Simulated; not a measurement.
Input (CCSD(T,core; 1s of Na to Cl frozen)/cc-pwCVTZ):

Input:
```yaml
crystal:
  periodic: [false, false, false]
  atoms:
    - {symbol: C, position_ang: [0.05865618, -0.88037539, 0.07896597]}
    - {symbol: C, position_ang: [-1.20765746, -0.54490941, 0.10147258]}
    - {symbol: F, position_ang: [-1.80648215, 0.60630057, 0.02029001]}
    - {symbol: Cl, position_ang: [1.33991758, 0.29425739, -0.08387619]}
    - {symbol: H, position_ang: [0.37374817, -1.90737191, 0.16065381]}
basis:
  gaussian:
    orbitals: cc-pwCVTZ.json
magnetization: {spin_polarized: true, initial_magnetization: 1}
correlation: {method: ccsd_t, frozen_orbitals: {C: 0, Cl: 1, F: 0, H: 0}}
```

From its output:

```
mean field: 0.76 GiB planned
mean field evaluation 1: about -17283.5732 eV, gradient 1.7e1 eV
mean field evaluation 2: about -17283.5781 eV, gradient 1.7e1 eV
mean field evaluation 4: about -17285.4923 eV, gradient 3.3e0 eV
mean field evaluation 8: about -17285.6759 eV, gradient 6.2e-1 eV
mean field evaluation 16: about -17285.7364 eV, gradient 1.9e-6 eV
mean field evaluation 32: about -17283.5512 eV, gradient 1.8e0 eV
mean field evaluation 64: about -17281.4616 eV, gradient 8.3e0 eV
mean field -17285.73636387 eV, -635.2390946791 hartree, gradient 2.0e-6 eV, S^2 0.949997; 1 other end points of the search recorded, 0 dependent functions left out
determinant -17285.73636387 eV, -635.2390946791 hartree, with singles and doubles -17317.69813271 eV, -636.4136680197 hartree
determinant -17283.68728843 eV, -635.1637925459 hartree, with singles and doubles -17315.73075331 eV, -636.3413681604 hartree
1 core orbitals not correlated
reference -17285.73636387 eV, -635.2390946791 hartree; 19, 18 occupied and 182, 183 virtual orbitals, 1220 factors
Unfinished report: …
Error: with its amplitudes the run needs 2.55 GiB of memory by its plan, which may be too low or too high, and 2.50 GiB are given
```

The program stopped because the job was given too little memory (2.50 GiB against 2.55 GiB planned), not through a failure of the method or the input. No CCSD(T) energy was obtained: the energies "with singles and doubles" are estimates after a few cycles, used only to choose between the two determinants.
